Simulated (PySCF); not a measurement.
Isomers of C3H11FSi2. The calculation used PBE0-D3(BJ)/def2-SVP geometry optimisation, gas phase (PySCF 2.14.0). One conformer each; no zero-point energy, no entropy. No frequencies were run at this level. Point groups hold within 0.08 Å.

**Question.** Order them by energy at this level, lowest first, and give relative energies in kJ/mol.
A. `[F:1][CH2:2][SiH2:3][CH2:4][CH2:5][SiH3:6]` with F1–C2–Si3–C4 -55°, C2–Si3–C4–C5 176°, Si3–C4–C5–Si6 -179°
B. `[CH3:1][SiH2:2][CH2:3][C@@H:4]([F:5])[SiH3:6]` with C1–Si2–C3–C4 -76°, Si2–C3–C4–F5 48°

**Answer.** B (0.0), A (28.5).

| SMILES | E (Eh) | E rel (kJ/mol) | dipole (D) | point group | A, B, C (MHz) |
| --- | --- | --- | --- | --- | --- |
| C[SiH2]C[C@@H](F)[SiH3] | -798.93598 | 0.0 | 1.05 | C1 | 4725, 1039, 936.0 |
| FC[SiH2]CC[SiH3] | -798.92514 | 28.5 | 1.54 | C1 | 5202, 746.3, 682.0 |

**Question.** How do the relative energies change in single points at CAM-B3LYP/pcSseg-1 (no added dispersion term) on the same geometries?

**Answer.** 
| SMILES | PBE0-D3(BJ)/def2-SVP (kJ/mol) | CAM-B3LYP/pcSseg-1 (kJ/mol) | shift |
| --- | --- | --- | --- |
| C[SiH2]C[C@@H](F)[SiH3] | 0.0 | 0.0 | 0.0 |
| FC[SiH2]CC[SiH3] | 28.5 | 29.3 | +0.8 |

Each column counts from its own lowest isomer. The order is unchanged; the largest shift is 0.8 kJ/mol.

Wall time of the runs with 17 atoms in the input: CAM-B3LYP/pcSseg-1 NMR shielding (2 runs), 24 to 25 s each; PBE0-D3(BJ)/def2-SVP geometry optimisation (2 runs), 44 to 66 s each. They ran on one thread (processor not recorded). The times give a sense of scale, and aren't a controlled comparison.
